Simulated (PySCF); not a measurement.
C2H4O, SMILES C=CO. Atoms are numbered in the order given.

```xyz
7

C     -0.1794    -1.2234     0.0000
C      0.4123    -0.0355     0.0000
O     -0.2967     1.1306     0.0000
H     -1.2584    -1.3148     0.0000
H      0.4233    -2.1198     0.0000
H      1.4952     0.0709     0.0000
H      0.3158     1.8725     0.0000
```

The structure is a stationary point at r2SCAN-D4/def2-TZVP. The values are those of a single conformer.

Method: PBE0/def2-TZVPD run with PySCF.

ESP charges are fitted to the potential on shells at 1.4 to 2.0 van der Waals radii. Atomic charges (e):

```json
[
 {"atom": "C1", "meta-Löwdin": "-0.35", "IAO": "-0.41", "ESP fit": "-0.69"},
 {"atom": "C2", "meta-Löwdin": "0.09", "IAO": "0.07", "ESP fit": "0.16"},
 {"atom": "O3", "meta-Löwdin": "-0.47", "IAO": "-0.50", "ESP fit": "-0.47"},
 {"atom": "H4", "meta-Löwdin": "0.13", "IAO": "0.16", "ESP fit": "0.29"},
 {"atom": "H5", "meta-Löwdin": "0.13", "IAO": "0.16", "ESP fit": "0.22"},
 {"atom": "H6", "meta-Löwdin": "0.11", "IAO": "0.14", "ESP fit": "0.10"},
 {"atom": "H7", "meta-Löwdin": "0.35", "IAO": "0.38", "ESP fit": "0.38"}
]
```
